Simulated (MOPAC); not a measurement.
MOPAC input (PM7):

```
PM7 PRECISE GNORM=0.05 LET XYZ GEO-OK AUX(PRECISION=9) THREADS=1
C3H2F2O

F    -1.24266700 1    0.45784600 1   -0.84355100 1
C    -0.34057500 1    0.08116400 1    0.06912800 1
F    -1.01240300 1   -0.28696500 1    1.16538200 1
C     0.91024800 1    0.91430600 1    0.23464600 1
C     1.56088100 1   -0.14473100 1   -0.23256800 1
O     0.47768900 1   -1.01079200 1   -0.42950300 1
H     1.12676500 1    1.90769400 1    0.57812600 1
H     2.56403300 1   -0.46371600 1   -0.46581300 1
```

From the output:

```
                                                       MOPAC v23.2.5 Linux

          FINAL HEAT OF FORMATION =        -89.85436 KCAL/MOL =    -375.95063 KJ/MOL

          COSMO AREA              =        105.72 SQUARE ANGSTROMS
          COSMO VOLUME            =         91.25 CUBIC ANGSTROMS

          GRADIENT NORM           =          0.02640          =       0.00933 PER ATOM
          IONIZATION POTENTIAL    =         10.658852 EV
          HOMO LUMO ENERGIES (EV) =        -10.659 -0.372
          NO. OF FILLED LEVELS    =         17
          MOLECULAR WEIGHT        =         92.0450         POINT GROUP:  Cs

          MOLECULAR DIMENSIONS (Angstroms)

            Atom       Atom       Distance
            H     8    F     3     3.95468
            H     7    O     6     3.13067
            F     1    H     8     2.03310

          SCF CALCULATIONS        =         28

   ATOM   CHEMICAL          X               Y               Z
  NUMBER   SYMBOL      (ANGSTROMS)     (ANGSTROMS)     (ANGSTROMS)

     1       F         -1.25625951  *   0.44620661  *  -0.82175676  *
     2       C         -0.35903692  *   0.11213981  *   0.08298568  *
     3       F         -1.03081125  *  -0.28649099  *   1.14364083  *
     4       C          0.92764644  *   0.91715046  *   0.23545354  *
     5       C          1.59575144  *  -0.15668836  *  -0.24171681  *
     6       O          0.48771029  *  -1.00182074  *  -0.42952072  *
     7       H          1.10818704  *   1.89604797  *   0.57984174  *
     8       H          2.56491413  *  -0.51481031  *  -0.48673168  *

                             CARTESIAN COORDINATES

   1    F       -1.256259513     0.446206607    -0.821756756
   2    C       -0.359036920     0.112139814     0.082985685
   3    F       -1.030811254    -0.286490990     1.143640831
   4    C        0.927646441     0.917150456     0.235453537
   5    C        1.595751443    -0.156688355    -0.241716810
   6    O        0.487710291    -1.001820745    -0.429520716
   7    H        1.108187038     1.896047966     0.579841735
   8    H        2.564914125    -0.514810312    -0.486731676

           Empirical Formula: C3 H2 O F2  =     8 atoms

      MOLECULAR POINT GROUP   :   Cs

                  EIGENVALUES
 -42.07522 -41.82210 -32.63653 -26.58006 -23.95101 -20.32917 -18.91431 -18.82251
 -18.46556 -16.77871 -16.61244 -16.00328 -15.71619 -14.13662 -13.88858 -12.97612
 -10.65885  -0.37176   0.98541   1.43668   2.45656   2.77939   3.07292   3.99392
   4.84616   5.56541

              NET ATOMIC CHARGES AND DIPOLE CONTRIBUTIONS

  ATOM NO.   TYPE          CHARGE      No. of ELECS.   s-Pop       p-Pop
    1          F          -0.169727        7.1697     1.96641     5.20332
    2          C           0.552784        3.4472     1.15411     2.29311
    3          F          -0.169724        7.1697     1.96641     5.20332
    4          C          -0.385794        4.3858     1.10505     3.28074
    5          C           0.176183        3.8238     1.13496     2.68885
    6          O          -0.382410        6.3824     1.91038     4.47203
    7          H           0.197515        0.8025     0.80249
    8          H           0.181173        0.8188     0.81883
 DIPOLE           X         Y         Z       TOTAL
 POINT-CHG.     2.930     1.526     0.233     3.312
 HYBRID        -0.539    -0.480    -0.117     0.731
 SUM            2.391     1.046     0.116     2.612

          ATOMIC ORBITAL ELECTRON POPULATIONS

     Atom    s        px        py        pz
    1  F   1.96641   1.64453   1.92111   1.63768
    2  C   1.15411   0.78583   0.78025   0.72703
    3  F   1.96641   1.78861   1.90310   1.51161
    4  C   1.10505   0.96567   1.10192   1.21315
    5  C   1.13496   0.94087   0.88780   0.86018
    6  O   1.91038   1.27419   1.38670   1.81114
    7  H   0.80249
    8  H   0.81883

 **********************
 *                    *
 * JOB ENDED NORMALLY *
 *                    *
 **********************

 == MOPAC DONE ==
```

The geometry given is a B3LYP-D3(BJ)/def2-TZVP minimum.
